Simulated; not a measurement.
The numbers below are computed, except where a source is named.
The europium ion Eu3+, configuration [Xe] 4f6.

Level of theory: Dirac Kohn-Sham, LDA (Slater exchange, Perdew-Wang correlation), spin-unpolarised, spherical densities, finite nucleus; open shells are shared between the two j in proportion to 2j + 1; Fermi nuclear charge, rms radius 5.1115 fm (a radial shooting solver on a logarithmic mesh with Libxc functionals).

Energy parts (hartree):
part                       energy
total                 -10842.4421
kinetic                11785.0519
electron-nucleus      -26544.0909
Hartree                 4151.3096
exchange-correlation    -234.7127

Orbitals (lengths in bohr, moments of r in powers of bohr; <r^-3> diverges for s and p1/2):
orbital     occ.  eigenvalue (hartree)  <r^-3>      <r^4>  small-component weight
1s1/2          2             -1774.933       -  1.229e-06                5.49e-02
2s1/2          2             -292.3561       -  0.0001959                1.21e-02
2p1/2          2             -277.5523       -  0.0001214                1.21e-02
2p3/2          4             -253.7684    9378  0.0001579                1.13e-02
3s1/2          2             -65.25090       -   0.007681                3.81e-03
3p1/2          2             -58.83733       -   0.006999                3.75e-03
3p3/2          4             -53.99195    1972   0.008525                3.51e-03
3d3/2          4             -42.84113   330.3   0.006217                3.39e-03
3d5/2          6             -41.78591   294.8   0.006609                3.32e-03
4s1/2          2             -13.87543       -     0.1902                1.21e-03
4p1/2          2             -11.39600       -     0.2172                1.14e-03
4p3/2          4             -10.31616   440.0     0.2645                1.05e-03
4d3/2          4              -6.22200   62.40     0.3816                8.90e-04
4d5/2          6              -6.02745   54.94     0.4066                8.67e-04
4f5/2    2.57143              -1.24156   7.642      2.427                5.11e-04
4f7/2    3.42857              -1.21648   7.384      2.564                5.02e-04
5s1/2          2              -2.68383       -      6.113                2.67e-04
5p1/2          2              -1.98916       -      9.675                2.16e-04
5p3/2          4              -1.83198   63.52      12.00                1.95e-04

The highest occupied level is 4f7/2 at -33.102 eV. Summed over all electrons, <r^2> = 35.74 bohr^2, which gives a Langevin (diamagnetic) susceptibility term of -28.3 x 10^-6 cm^3/mol. The density falls to 0.001 e/bohr^3 at r = 3.28 bohr. The electron density at the nucleus is 5.768e+05 e/bohr^3. For comparison, the ionisation energy in NIST's Atomic Spectra Database is 42.9 eV (semi-empirical). In exact Kohn-Sham theory the highest level is minus the ionisation energy, but local and semilocal functionals leave it too shallow, through self-interaction and a potential that decays too fast; potentials with the right tail come closer.

Beside tabulated values, note that spin-unpolarised runs miss the spin-polarisation part of the exchange energy of open shells.

Run time: the run behind this took 0.15 s of wall time on one thread (processor not recorded).
